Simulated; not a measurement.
Computed with an electronic-structure code on PBE0-D4/def2-TZVP structures; ΔE is electronic, products minus reactants. CCSD(T)/CBS adds triple-zeta CCSD(T) − MP2 to the extrapolated MP2 energy (def2 sets, frozen cores). DFT in def2-TZVPP. Each species was taken in one conformer, which may not be the lowest. Close contacts that the SMILES don't draw, and that count in the energies: B···O 1.69 Å in `OC[BH][AlH][SH]`.

Reaction (redistribution): `OC[BH][AlH][SH]` + `CC(C)[SiH3]` → `OC[BH][AlH2]` + `CC(C)([SiH3])S`

`OC[BH][AlH][SH]`:

Cartesian coordinates in Å:
```
O 0.562 -0.262 -1.348
C 1.457 -0.013 -0.189
B 0.308 1.036 -0.291
Al -1.493 0.668 0.747
S -1.894 -1.507 1.015
H -0.065 -0.964 -1.121
H 2.449 0.195 -0.577
H 1.451 -0.850 0.505
H 0.548 2.044 -0.889
H -2.711 1.552 1.252
H -0.612 -1.898 0.897
```

`CC(C)[SiH3]`:

```xyz
14

C     0.596    1.355   -0.345
C    -0.211    0.061   -0.399
C    -1.419    0.118    0.532
Si    0.873   -1.431   -0.013
H     1.442    1.341   -1.037
H    -0.029    2.216   -0.600
H     0.994    1.528    0.660
H    -0.570   -0.082   -1.427
H    -1.108    0.237    1.574
H    -2.028   -0.788    0.471
H    -2.062    0.968    0.285
H     0.089   -2.694   -0.113
H     1.412   -1.321    1.372
H     2.021   -1.509   -0.959
```

`OC[BH][AlH2]`:

```xyz
10

O    -0.508    1.446   -1.770
C    -0.223    0.970   -0.469
B     0.020   -0.561   -0.383
Al    0.477   -1.624    1.400
H    -0.643    2.396   -1.731
H     0.664    1.471   -0.037
H    -1.038    1.212    0.241
H    -0.061   -1.180   -1.412
H     1.985   -1.870    1.855
H    -0.674   -2.259    2.305
```

`CC(C)([SiH3])S`:

Cartesian coordinates in Å:
```
C -1.481 0.067 0.060
C 0.011 0.055 -0.255
C 0.715 1.236 0.405
Si 0.778 -1.569 0.365
S 0.292 0.059 -2.055
H -1.651 0.012 1.140
H -1.938 0.996 -0.299
H -2.001 -0.766 -0.416
H 1.783 1.247 0.179
H 0.288 2.180 0.049
H 0.590 1.206 1.492
H 0.583 -1.625 1.840
H 2.232 -1.606 0.063
H 0.104 -2.735 -0.262
H -0.304 1.241 -2.305
```

```json
{"level": "PBE-D4", "ΔE (kJ/mol)": "182.3"}
{"level": "PBE0-D4", "ΔE (kJ/mol)": "178.6"}
{"level": "SCS-MP2/def2-TZVPP", "ΔE (kJ/mol)": "172.0"}
{"level": "CCSD/def2-TZVPP", "ΔE (kJ/mol)": "170.3"}
```

**Question.** What does CCSD(T)/CBS give? (Best estimate.)

**Answer.** The calculation gave: +172.1 kJ/mol. The listed levels differ from it by 10.2, 6.5, -0.1, -1.8 kJ/mol.

Largest T1 diagnostic among the species: 0.013.

The D4 term adds −3.8 kJ/mol with B3LYP and −1.9 kJ/mol with PBE0; it sums over pairs of atoms, weighted by their polarisabilities, and B3LYP, whose exchange is more repulsive, gets the larger term. From PBE to PBE0 (25 % exact exchange), in def2-TZVPP and without D4, ΔE moves by −4.0 kJ/mol.

B3LYP here is the variant with VWN-RPA as its local correlation; programs differ in this.

CCSD(T)/CBS has its own doubt, a few kJ/mol and more with outer-core shells, so smaller differences from it don't rank the levels.

Wall times of runs on species here (10 to 15 atoms): PBE-D4/def2-TZVPP single point (4 runs), 2.4 to 4.4 s each on 2 to 4 threads, plus one NVIDIA H100 GPU for one of the runs; PBE0-D4/def2-TZVPP single point (4 runs), 2.8 to 4.2 s each on 2 to 4 threads, plus one NVIDIA H100 GPU for one of the runs; PBE0-D4/def2-TZVP relaxation (4 runs), 15 s to 1.7 min each on 2 to 4 threads, plus one NVIDIA H100 GPU for one of the runs; CCSD(T)/def2-TZVPP single point (4 runs), 5.5 s to 1.7 min each on 2 to 4 threads, plus one NVIDIA H100 GPU for one of the runs; PBE0-D4/def2-TZVP vibrational analysis (3 runs), 2.5 to 2.7 min each on 2 to 4 threads. They ran on various AMD EPYC and Arm Neoverse processors. The hosts and some GPUs were shared with other jobs. The program was a development build.
